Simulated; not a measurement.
Consider the ligand exchange at the Si–F bond: `F[Si](F)(Cl)Cl` + CH₃OH → `CO[Si](F)(Cl)Cl` + H–F.

Program: an electronic-structure code. Geometries: PBE0-D4/def2-TZVP. ΔE: electronic, gas phase. CCSD(T)/CBS adds triple-zeta CCSD(T) − MP2 to the extrapolated MP2 energy (def2 sets, frozen cores). This one scheme is used for every species. DFT in def2-TZVPP. Each species was taken in one conformer, which may not be the lowest.

```tsv
species	ωB97X-V energy (Eh)
`F[Si](F)(Cl)Cl`	-1409.70581
CH₃OH	-115.73250
`CO[Si](F)(Cl)Cl`	-1424.97311
H–F	-100.45411
```

Question: Work out ΔE.

Answer: ΔE = (-1424.97311) + (-100.45411) − (-1409.70581) − (-115.73250) = 0.01109 Eh = +29.1 kJ/mol. CCSD(T)/CBS gives +25.4 kJ/mol.

Largest T1 diagnostic among the species: 0.010.

From BLYP to BHLYP (50 % exact exchange), in def2-TZVPP and without D4, ΔE moves by −4.6 kJ/mol. The D4 term adds −10.0 kJ/mol with B3LYP and −5.7 kJ/mol with PBE0; it sums over pairs of atoms, weighted by their polarisabilities, and B3LYP, whose exchange is more repulsive, gets the larger term.

B3LYP here is the variant with VWN-RPA as its local correlation; programs differ in this.

Wall-clock times of runs on species here: PBE0-D4/def2-TZVP vibrational analysis (4 runs), 1.2 s to 1.7 min each. They ran on 2 to 4 threads of AMD EPYC 7R13 (where recorded), plus one NVIDIA H100 GPU for one of the runs. Some shared hosts and GPUs; development build.
